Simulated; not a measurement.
Steps of a relaxation of CH4OSSi, SMILES `O[SiH2]C=S` with RKS PBE0-D4/def2-TZVP.

```sh
$ dft run in.yaml --threads 2 --pin off --events-out ev --progress --plain --max-ram 4352MiB
```

```yaml
crystal:
  periodic: [false, false, false]
  atoms:
    - {symbol: O, position_ang: [-1.465838, 0.923743, 0.057061]}
    - {symbol: Si, position_ang: [0.197167, 0.795804, 0.113330]}
    - {symbol: C, position_ang: [0.586851, -1.054556, -0.131712]}
    - {symbol: S, position_ang: [-0.657030, -2.103669, -0.324317]}
    - {symbol: H, position_ang: [-1.834971, 0.016648, -0.079392]}
    - {symbol: H, position_ang: [0.764851, 1.230367, 1.437084]}
    - {symbol: H, position_ang: [0.871230, 1.577342, -0.980990]}
    - {symbol: H, position_ang: [1.629840, -1.442778, -0.146763]}
basis:
  gaussian: {orbitals: def2-TZVP}
hamiltonian: {xc: pbe0, dispersion: d4}
relax: {f_tol: 0.005, max_steps: 150}
```

Positions (Å) and forces (eV/Å) along the path, 7 of 7 steps:

```xyz
8
step=1 energy=-21853.9131 eV
O    -1.466    0.924    0.057    0.818   -0.747   -0.061
Si    0.197    0.796    0.113   -0.613   -0.025   -0.030
C     0.587   -1.055   -0.132   -0.251   -0.479   -0.076
S    -0.657   -2.104   -0.324    0.803    0.589    0.111
H    -1.835    0.017   -0.079    0.224    0.713    0.104
H     0.765    1.230    1.437   -0.168   -0.092   -0.283
H     0.871    1.577   -0.981   -0.191   -0.166    0.228
H     1.630   -1.443   -0.147   -0.622    0.207    0.007
8
step=2 energy=-21853.9587 eV
O    -1.450    0.933    0.060    0.536   -0.416   -0.031
Si    0.197    0.784    0.112   -0.441    0.015   -0.018
C     0.587   -1.055   -0.132   -0.244   -0.211   -0.036
S    -0.633   -2.112   -0.326    0.376    0.308    0.056
H    -1.833    0.044   -0.075   -0.004    0.307    0.040
H     0.750    1.217    1.425   -0.025   -0.025   -0.064
H     0.855    1.561   -0.976   -0.031   -0.042    0.051
H     1.619   -1.430   -0.144   -0.167    0.065    0.002
8
step=3 energy=-21853.9715 eV
O    -1.437    0.929    0.061    0.152   -0.072   -0.001
Si    0.193    0.778    0.111   -0.079    0.058    0.012
C     0.584   -1.051   -0.129   -0.007    0.004   -0.021
S    -0.619   -2.107   -0.326   -0.029   -0.038   -0.002
H    -1.838    0.056   -0.074   -0.114    0.023   -0.002
H     0.747    1.207    1.420    0.014    0.014    0.014
H     0.851    1.548   -0.974    0.016    0.013   -0.010
H     1.612   -1.418   -0.143    0.047   -0.002    0.010
8
step=4 energy=-21853.9722 eV
O    -1.434    0.919    0.059    0.178    0.105    0.030
Si    0.197    0.780    0.114   -0.145   -0.106   -0.047
C     0.591   -1.053   -0.133   -0.060    0.099    0.044
S    -0.621   -2.100   -0.324   -0.002   -0.077   -0.018
H    -1.858    0.060   -0.075   -0.033   -0.053   -0.009
H     0.747    1.213    1.423    0.003    0.012    0.012
H     0.853    1.547   -0.974    0.005    0.033   -0.005
H     1.617   -1.424   -0.146    0.054   -0.013   -0.006
8
step=5 energy=-21853.9742 eV
O    -1.432    0.932    0.062   -0.023   -0.050   -0.007
Si    0.193    0.772    0.111    0.026   -0.039   -0.005
C     0.591   -1.059   -0.131   -0.030    0.076    0.004
S    -0.606   -2.122   -0.329   -0.013   -0.018   -0.002
H    -1.875    0.081   -0.072    0.013    0.042    0.005
H     0.747    1.209    1.418    0.003   -0.007    0.012
H     0.852    1.546   -0.972    0.001   -0.002   -0.013
H     1.623   -1.417   -0.143    0.023   -0.003    0.005
8
step=6 energy=-21853.9744 eV
O    -1.432    0.933    0.063   -0.021   -0.016   -0.004
Si    0.193    0.771    0.110    0.019   -0.001   -0.004
C     0.589   -1.056   -0.133   -0.001    0.003    0.019
S    -0.604   -2.124   -0.329   -0.001    0.001   -0.005
H    -1.877    0.084   -0.072   -0.002    0.013    0.001
H     0.749    1.204    1.418    0.003   -0.001   -0.001
H     0.851    1.544   -0.975    0.000    0.001    0.001
H     1.623   -1.413   -0.138    0.003   -0.001   -0.007
8
step=7 energy=-21853.9745 eV
O    -1.432    0.933    0.064    0.002   -0.001    0.000
Si    0.193    0.771    0.110    0.003    0.002    0.000
C     0.590   -1.057   -0.131   -0.003    0.001    0.000
S    -0.603   -2.124   -0.331    0.000   -0.002    0.000
H    -1.880    0.086   -0.073   -0.001   -0.001    0.000
H     0.750    1.204    1.418    0.000    0.001   -0.001
H     0.851    1.543   -0.975    0.000    0.000    0.001
H     1.624   -1.413   -0.138    0.000    0.000    0.000
```

Run time 33 s (2 threads of an Arm Neoverse V1 on a shared host); peak host memory 0.34 GiB.
